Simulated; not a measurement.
Values are calculated unless marked as measured or tabulated.
Species: Rn11+. Configuration: [Xe] 4f14 5d7. Level of theory: non-relativistic Kohn-Sham, r2SCAN, spin-polarised, spherical densities, point nucleus; open shells are filled with parallel spins first (spin-orbit coupling, left out, can overturn this in heavy ions); meta-GGA in the generalised Kohn-Sham scheme; relativity is left out, which matters for an element this heavy (a radial shooting solver on a logarithmic mesh with Libxc functionals).

Unscreened Slater integrals over Kohn-Sham orbitals (cm^-1). They are taken over the spin-up orbitals.

integral,value
"F0(5d,5d)",201090
"F2(5d,5d)",108180
"F4(5d,5d)",74117
"F0(5d,5p)",211230
"F2(5d,5p)",113120
"G1(5d,5p)",142960
"G3(5d,5p)",90777
"F0(5d,5s)",215200
"G2(5d,5s)",110060
"F0(5p,5p)",223560
"F2(5p,5p)",121920
"F0(5p,5s)",228480
"G1(5p,5s)",159570
"F0(5s,5s)",233840

Derived for the open shells (J is the average intra-shell exchange parameter used in DFT+U). 5d: Racah B = F2/49 - 5 F4/441 = 1367 cm^-1, C = 35 F4/441 = 5882 cm^-1, C/B = 4.30, F4/F2 = 0.685, J = (F2 + F4)/14 = 13020 cm^-1.

The calculation behind this took 0.16 s (wall time) on one thread (processor not recorded).
